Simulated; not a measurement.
The gradient vanishes at this geometry of CH5 (charge -1), reached from a start meant as [CH5]−, here in pieces CH3 + H + H (point group D3h).

```xyz
6

C      0.0000     0.0000     0.0000
H      0.0000     0.0000     1.6614
H      0.0000     0.0000    -1.6614
H      1.0782     0.0000     0.0000
H     -0.5391     0.9337     0.0000
H     -0.5391    -0.9337     0.0000
```
Charge -1, spin multiplicity 1.

Question: Is this stationary point a minimum or a saddle point for PBE/def2-TZVPD, restricted? Give the evidence from the Hessian.

Answer: First-order saddle, 1264i cm⁻¹. Modes (cm⁻¹): 1264i, 784, 784, 1035, 1052, 1054 (the lowest ones). The lowest imaginary mode moves mainly H2, H3. Stepping along it and relaxing lowers the energy by 40.0 kcal/mol: it ends as a complex of CH4 + H (closest contact H2···H4 1.9 Å, total charge -1), and the point group is then C3v (minimum). Which piece holds the charge is not read from the run.
